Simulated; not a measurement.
Pa, 91 electrons, occupied as [Rn] 5f1 6d2 7s2 (not the ground configuration).

All-electron calculation, scalar-relativistic Kohn-Sham, PBE, spin-polarised, spherical densities, finite nucleus; open shells are filled with parallel spins first (spin-orbit coupling, left out, can overturn this in heavy ions); Fermi nuclear charge, rms radius 5.6995 fm. Program: a radial shooting solver on a logarithmic mesh with Libxc functionals.

Energy parts (eV):
| part | energy |
|---|---|
| total | -739893.34 |
| kinetic | 865197.31 |
| electron-nucleus | -1868215.32 |
| Hartree | 275704.00 |
| exchange-correlation | -12579.33 |

Orbitals (lengths in bohr, moments of r in powers of bohr; r(90%) holds 90 % of the orbital's charge):
| orbital | occ. | eigenvalue (eV) | r(90%) | <r^2> |
|---|---|---|---|---|
| 1s up | 1 | -112892.4 | 0.0257 | 0.0002701 |
| 1s down | 1 | -112892.4 | 0.0257 | 0.0002701 |
| 2s up | 1 | -21025.80 | 0.0910 | 0.004041 |
| 2s down | 1 | -21025.77 | 0.0910 | 0.004041 |
| 2p up | 3 | -17545.74 | 0.0885 | 0.003591 |
| 2p down | 3 | -17545.71 | 0.0885 | 0.003591 |
| 3s up | 1 | -5291.883 | 0.221 | 0.02588 |
| 3s down | 1 | -5291.790 | 0.221 | 0.02588 |
| 3p up | 3 | -4322.437 | 0.231 | 0.02763 |
| 3p down | 3 | -4322.340 | 0.231 | 0.02762 |
| 3d up | 5 | -3464.063 | 0.217 | 0.02299 |
| 3d down | 5 | -3463.977 | 0.217 | 0.02299 |
| 4s up | 1 | -1341.521 | 0.466 | 0.1199 |
| 4s down | 1 | -1341.443 | 0.466 | 0.1199 |
| 4p up | 3 | -1024.480 | 0.506 | 0.1395 |
| 4p down | 3 | -1024.413 | 0.506 | 0.1395 |
| 4d up | 5 | -699.5683 | 0.539 | 0.1526 |
| 4d down | 5 | -699.4931 | 0.539 | 0.1526 |
| 4f up | 7 | -353.4527 | 0.562 | 0.1538 |
| 4f down | 7 | -353.3451 | 0.562 | 0.1538 |
| 5s up | 1 | -298.7589 | 0.962 | 0.5198 |
| 5s down | 1 | -298.3919 | 0.962 | 0.5193 |
| 5p up | 3 | -201.4271 | 1.09 | 0.6604 |
| 5p down | 3 | -200.9612 | 1.09 | 0.6596 |
| 5d up | 5 | -97.3975 | 1.32 | 0.9271 |
| 5d down | 5 | -96.8150 | 1.31 | 0.9248 |
| 5f up | 1 | -5.4535 | 2.42 | 2.765 |
| 5f down | 0 | -4.5427 | 2.39 | 2.724 |
| 6s up | 1 | -48.5709 | 2.12 | 2.499 |
| 6s down | 1 | -47.6256 | 2.11 | 2.483 |
| 6p up | 3 | -24.8036 | 2.64 | 3.772 |
| 6p down | 3 | -23.6735 | 2.63 | 3.748 |
| 6d up | 2 | -3.5487 | 4.67 | 10.71 |
| 6d down | 0 | -2.4460 | 5.02 | 12.11 |
| 7s up | 1 | -4.8129 | 5.71 | 17.35 |
| 7s down | 1 | -3.9881 | 6.01 | 18.97 |

The highest occupied level is 6d up at -3.549 eV. The configuration is held as typed, so some empty levels lie below it. Summed over all electrons, <r^2> = 107.5 bohr^2, which gives a Langevin (diamagnetic) susceptibility term of -85.2 x 10^-6 cm^3/mol. The electron density at the nucleus is 6.298e+06 e/bohr^3 (large components only). Spin moment in Bohr magnetons: 3. The spin density at the nucleus is -0.90 e/bohr^3 (1s 0.04, 2s -0.80, 3s -1.79, 4s 2.28, 5s -8.72, 6s -10.62, 7s 18.71). The density falls to 0.001 e/bohr^3 at r = 5.39 bohr.

Run time: the run behind this took 0.33 s of wall time on one thread (processor not recorded).
